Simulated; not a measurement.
Reactions of `N#C[SiH2]CF`.

Computed with an electronic-structure code on PBE0-D4/def2-TZVP structures; ΔE is electronic, products minus reactants. CCSD(T)/CBS is the MP2 limit (def2-TZVPP, def2-QZVPP) plus CCSD(T) − MP2 in def2-TZVPP, frozen cores. This one scheme is used for every species. DFT in def2-TZVPP. Elements past krypton have def2 core potentials. For I outer-core shells are correlated without core-valence functions, which leaves a few kJ/mol of doubt a bond. Each species was taken in one conformer, which may not be the lowest.

```tsv
reaction	ωB97M-V (eV)	B2PLYP (eV)	PBE-D4 (eV)	ωB97X-V (eV)
`N#C[SiH2]CF` + H₂S → `FC[SiH2]S` + `C#N`	-0.21	-0.17	-0.24	-0.20
`N#C[SiH2]CF` → `[CH]F` + `N#C[SiH3]`	3.91	3.90	4.10	3.97
`N#C[SiH2]CF` → `FC1=C[SiH2]N1`	0.12	0.31	-0.08	0.11
`N#C[SiH2]CF` + HI → `FCI` + `N#C[SiH3]`	0.33	0.27	0.25	0.31
`N#C[SiH2]CF` + `BC(=C)O` → `B[SiH2]CF` + `C=C(O)C#N`	1.12	1.10	0.93	1.04
`N#C[SiH2]CF` + CH₃SH → `CSCF` + `N#C[SiH3]`	0.10	0.09	0.06	0.08
`N#C[SiH2]CF` → `C[SiH]1N=C1F`	0.45	0.62	0.24	0.47
`N#C[SiH2]CF` → `N=C=C(F)[SiH3]`	1.55	1.59	1.21	1.56
`N#C[SiH2]CF` + H₂ → `N#C[SiH3]` + fluoromethane	-0.40	-0.48	-0.35	-0.43
`N#C[SiH2]CF` → `N#CCF` + `[SiH2]`	2.87	2.86	2.89	2.99
```

Task: Give the CCSD(T)/CBS values in the same order. (Best estimate.)

Result: Computed: -0.22, 3.91, 0.23, 0.26, 1.11, 0.09, 0.59, 1.67, -0.43, 2.93 eV.

Largest T1 diagnostic: 0.018, for `[CH]F`.

Wall times of runs on species here (2 to 10 atoms): PBE0-D4/def2-TZVPP single point (20 runs), 0.05 to 15 s each on 2 to 4 threads; MP2/def2-QZVPP single point (11 runs), 3.4 to 74 s each on 2 threads. They ran on various Arm Neoverse and Intel Xeon processors (where recorded). Some hosts were shared, and the program was a development build.
